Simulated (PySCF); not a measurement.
Work out the structure from these simulated measurements.

Formula: C2H6Cl3GaTe.

- Rotational structure: rotational constants A, B, C: 0.841, 0.478, 0.461 GHz [PBE0-D3(BJ)/def2-SVP]
- NMR, other nuclei: isotropic shieldings of nuclei other than C and H, by class: 884 (3 Cl), 1423 (1 Ga) ppm [GIAO B3LYP/pcSseg-1 (pcSseg-2 on Ga, def2-TZVP on Te)]
- Triplet: lowest triplet excitation (Tamm–Dancoff): 4.65 eV [TDA CAM-B3LYP/def2-SVPD]
- Valence photoelectron: vertical ionisation energy: 9.76 eV [ΔSCF CAM-B3LYP/def2-SVPD]
- 1H NMR: chemical shifts (computed TMS as zero) by class: 1.96 (6 H) ppm [GIAO B3LYP/pcSseg-1 (pcSseg-2 on Ga, def2-TZVP on Te)]
- 13C NMR: chemical shifts (computed TMS as zero) by class: 11.3 (2 C) ppm [GIAO B3LYP/pcSseg-1 (pcSseg-2 on Ga, def2-TZVP on Te)]
- Dipole: 6.93 D [CAM-B3LYP/def2-SVPD]
- Polarisability: 133.8 au [CAM-B3LYP/def2-SVPD]

Gas-phase values; electronic properties from PySCF, density fitting. Levels stand in brackets. Geometry: PBE0-D3(BJ)/def2-SVP; no solvent, vibrations or thermal averaging. Atoms past krypton carry effective core potentials; spin–orbit coupling is left out. Each NMR value is the plain mean over a class of atoms that symmetry, rotation or inversion makes alike.

**Question.** Propose a structure and show how it fits.

**Answer.** 2 carbons fall into 1 class: carbon bonded to Te and 3 H (11.3 ppm, 2 C). All hydrogens form one class (1.96 ppm): hydrogen on carbon. The other shieldings belong to: 884 ppm, chlorine bonded to Ga; 1423 ppm, gallium bonded to 3 Cl and Te. The optimised geometry has point group C1 and is an asymmetric top. Structure: Ga(TeMe2)Cl3 (`C[Te](C)->[Ga]([Cl])([Cl])[Cl]`). The assignments are read from this structure; whether some other isomer fits the data as well wasn't checked. NMR values of atoms bound to Te lack the spin–orbit term that these neighbours bring.

Time and hardware: 3 timed runs behind this (inputs of 13 atoms) took 69 s to 9 min of wall time each, on one thread of Intel Xeon Platinum 8259CL. Among them: PBE0-D3(BJ)/def2-SVP geometry optimisation, 4.2 min; TDDFT CAM-B3LYP/def2-SVPD, 9 min. This isn't a like-for-like benchmark. The hosts were shared, so the times are rough.
